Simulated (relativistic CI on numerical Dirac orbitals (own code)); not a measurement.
# Md XXXVIII: sensitivity of the levels to the model

Base calculation: Dirac-Coulomb-Breit CI, KLI orbitals optimised for each configuration, model QED, unscaled Slater integrals.

Configuration list (outside the closed core [Kr] 4d10): 4f14 5s2 5p2, 4f14 5s 5p3, 4f14 5s2 5p 5d, 4f14 5p4, 4f14 5s2 5d2, 4f14 5s 5p2 5d, 4f14 5s2 5p 5f, 4f14 5s2 5p 5g, 4f14 5s 5p2 5f, 4f14 5p2 5d2, 4f14 5s2 5f2, 4f12 5s2 5p4, 4f14 5p3 5d, 4f13 5s2 5p3, 4f14 5s 5p 5d2, 4f14 5s2 5d 5f. Levels of other configurations are missing.

Variants: (1) valence Slater integrals scaled by 0.9; (2) only the first 3 configurations. Shifts of the energy above 4f14 5s2 5p2 3P_0, in eV, for the lowest level and the first level of each name with at least 55 % of one term (blank where a level changes its place among those of its configuration and J or its character, or is not in the variant):

```csv
Level,Base,Δ(1),Δ(2)
4f14 5s2 5p2 3P_0,0.000,0.000,0.000
4f14 5s2 5p2 3P_1,128.766,+0.447,+0.217
4f14 5s2 5p2 1D_2,131.934,+0.153,+0.447
4f14 5s2 5p 5d 3F°_2,262.230,+0.864,+0.064
4f14 5s2 5p2 3P_2,263.246,+0.436,+1.083
4f14 5s2 5p2 1S_0,270.253,-0.241,+1.409
4f14 5s 5p3 3D°_3,347.496,+0.786,+0.006
4f14 5s 5p3 3P°_0,351.496,+0.448,+0.058
4f14 5s 5p3 1D°_2,358.793,-0.172,+0.560
4f14 5s2 5p 5d 3P°_0,403.950,-0.009,+1.034
4f14 5s2 5p 5d 3P°_1,404.073,+0.045,+1.048
4f14 5s2 5p 5d 3F°_4,418.705,+0.996,+0.574
4f14 5s2 5p 5d 3D°_3,432.917,-0.500,+1.525
4f14 5s2 5p 5d 1P°_1,434.806,-0.614,+1.317
4f14 5p4 3P_2,445.138,+0.853,
4f14 5p4 1S_0,451.036,+0.392,
4f14 5s2 5p 5f 3G_3,454.338,+0.644,
4f14 5s 5p2 5d 5D_0,470.961,+1.731,
4f13 5s2 5p3 3D_1,472.541,+0.109,
4f14 5s 5p2 5d 3G_5,501.678,+1.119,
```

At this charge energies of transitions that change n are usually good to better than 1 %, and those within a shell (Δn = 0) to a few per cent.

Ionisation energy from the two ground configurations alone: base 1451.4 eV. The NIST ASD value (theoretical) is 1430 eV.

LS names give the leading component of a level, which can be under half, so a name can repeat, a term be missing and a line seem to break the LS rules.

Cost: 3 timed runs behind this took 0.28 to 1.8 s of wall time each, on one thread (processor not recorded).
